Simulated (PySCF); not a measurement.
Isomers of C4H12GeO, from PBE0-D3(BJ)/def2-SVP geometry optimisation, gas phase in PySCF 2.14.0. One conformer each, no zero-point energy, no frequencies.

Question: Which is lowest in electronic energy at this level?
A. `[H][Ge]([H])([H])[O]C(C)(C)C` (Ge(OtBu)H3): A = 4314, B = 1203, C = 1203 MHz, dipole 1.14 D
B. Ge(OMe)Me3 (`C[O][Ge]([CH3])([CH3])[CH3]`): A = 2834, B = 1870, C = 1868 MHz, dipole 1.58 D
C. GeH2Me(OiPr) (`CC(C)[O][GeH2][CH3]`): A = 5097, B = 1179, C = 1028 MHz, dipole 0.82 D
D. `[CH3:1][CH2:2][C@@H:3]([CH3:4])[O:5][GeH3:6]` with C1–C2–C3–C4 178°, C2–C3–O5–Ge6 157°: A = 3805, B = 1162, C = 940.3 MHz, dipole 1.07 D

Answer: B. That is Ge(OMe)Me3, `C[O][Ge]([CH3])([CH3])[CH3]`, 7.7 kcal/mol below the next.

```tsv
SMILES	mapped SMILES	E (Eh)	relative (kcal/mol)	relative (kJ/mol)	dipole (D)
C[O][Ge]([CH3])([CH3])[CH3]	–	-2310.94537	0.0	0.0	1.58
[H][Ge]([H])([CH3])[O]C(C)C	–	-2310.93316	7.7	32.1	0.82
[H][Ge]([H])([H])[O]C(C)(C)C	–	-2310.92485	12.9	53.9	1.14
CC[C@@H](C)[O][GeH3]	[CH3:1][CH2:2][C@@H:3]([CH3:4])[O:5][GeH3:6]	-2310.92252	14.3	60.0	1.07
```

Timing: 4 timed runs behind this (PBE0-D3(BJ)/def2-SVP geometry optimisation; inputs of 18 atoms) took 1.8 to 4.3 min of wall time each, on one thread of various AMD EPYC, Arm Neoverse and Intel Xeon processors (where recorded). Some hosts were shared with other jobs, which can slow a run.
